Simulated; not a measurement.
Species: Lv. Configuration: [Rn] 5f14 6d10 7s2 7p4 (a chosen configuration; the ground configuration is not known).

Calculated with a radial shooting solver on a logarithmic mesh with Libxc functionals: scalar-relativistic Kohn-Sham, PBE, spin-unpolarised, spherical densities, point nucleus; hard spherical wall at 3 bohr.

Energy parts (hartree):
part                        energy
total                  -51903.0865
kinetic                 73412.6053
electron-nucleus      -142801.3949
Hartree                 18222.2154
exchange-correlation     -736.5122

Orbitals (lengths in bohr, moments of r in powers of bohr; <r^-3> diverges for s and p1/2; r(max) is where P^2 peaks):
| orbital | occ. | eigenvalue (hartree) | <1/r> | r(max) | <r^-3> |
|---|---|---|---|---|---|
| 1s | 2 | -7887.118 | 215.9 | 0.004630 | - |
| 2s | 2 | -1636.966 | 50.55 | 0.03146 | - |
| 2p | 6 | -1178.772 | 32.96 | 0.03033 | 138900 |
| 3s | 2 | -441.7190 | 17.59 | 0.09219 | - |
| 3p | 6 | -320.5042 | 12.92 | 0.1030 | 37170 |
| 3d | 10 | -255.6640 | 11.53 | 0.08574 | 3060 |
| 4s | 2 | -128.1455 | 7.603 | 0.2051 | - |
| 4p | 6 | -89.16068 | 5.901 | 0.2348 | 10960 |
| 4d | 10 | -64.53846 | 5.254 | 0.2379 | 855.2 |
| 4f | 14 | -42.38162 | 4.879 | 0.1998 | 200.7 |
| 5s | 2 | -34.10071 | 3.597 | 0.4073 | - |
| 5p | 6 | -21.06201 | 2.841 | 0.4752 | 3217 |
| 5d | 10 | -11.97057 | 2.432 | 0.5215 | 224.5 |
| 6s | 2 | -6.30906 | 1.664 | 0.7952 | - |
| 5f | 14 | -3.75049 | 2.013 | 0.5667 | 40.29 |
| 6p | 6 | -2.66958 | 1.248 | 0.9780 | 692.8 |
| 6d | 10 | -0.23125 | 0.9179 | 1.233 | 32.38 |
| 7s | 2 | -0.05764 | 0.7409 | 1.712 | - |
| 7p | 4 | 0.97269 | 0.6851 | 2.030 | 231.4 |
| 6f | 0 | 1.54516 | 0.6668 | 1.838 | 3.855 |
| 7d | 0 | 2.23930 | 0.7450 | 2.240 | 28.16 |

The highest occupied level is 7p at 26.468 eV. The pressure on the wall is 1810 GPa. The density falls to 0.001 e/bohr^3 at r = 2.91 bohr.

Time and hardware: the calculation behind this took 0.14 s on one thread (processor not recorded).
